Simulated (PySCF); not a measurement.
C4H2BrCl, SMILES C#C/C(Cl)=C\Br. Atoms are numbered in the order given.

```xyz
8

C      2.5520     1.1002     0.0000
C      1.3402     1.0540     0.0000
C     -0.0763     1.0202     0.0000
Cl    -0.8712     2.5686     0.0000
C     -0.8397    -0.0874     0.0000
Br    -0.1355    -1.8085     0.0000
H      3.6262     1.1352     0.0000
H     -1.9287    -0.0268     0.0000
```
Charge 0, spin multiplicity 1.

Geometry: PBE0-D3(BJ)/def2-SVP. The structure was generated by enumeration; whether it is a known compound was not checked.

Computed with CAM-B3LYP/def2-TZVP (PySCF).

ESP charges are fitted to the potential on shells at 1.4 to 2.0 van der Waals radii. Atomic charges (e):

```tsv
atom	meta-Löwdin	Mulliken	IAO	ESP fit
C1	-0.16	-0.09	-0.19	-0.48
C2	-0.04	-0.01	-0.03	0.15
C3	0.01	-0.07	-0.02	0.09
Cl4	-0.03	-0.06	-0.01	-0.07
C5	-0.15	-0.17	-0.22	-0.25
Br6	0.03	0.02	0.07	0.00
H7	0.18	0.22	0.21	0.34
H8	0.15	0.17	0.18	0.21
```

Computed Mayer and Wiberg (Löwdin basis) orders of the bonds:
```json
[
 {"bond": "C1–C2", "Mayer": "2.89", "Wiberg": "2.88"},
 {"bond": "C2–C3", "Mayer": "1.12", "Wiberg": "1.32"},
 {"bond": "C3–Cl4", "Mayer": "1.09", "Wiberg": "1.61"},
 {"bond": "C3–C5", "Mayer": "1.82", "Wiberg": "1.95"},
 {"bond": "C5–Br6", "Mayer": "1.17", "Wiberg": "1.68"},
 {"bond": "C1–H7", "Mayer": "0.89", "Wiberg": "0.91"},
 {"bond": "C5–H8", "Mayer": "0.93", "Wiberg": "0.86"}
]
```
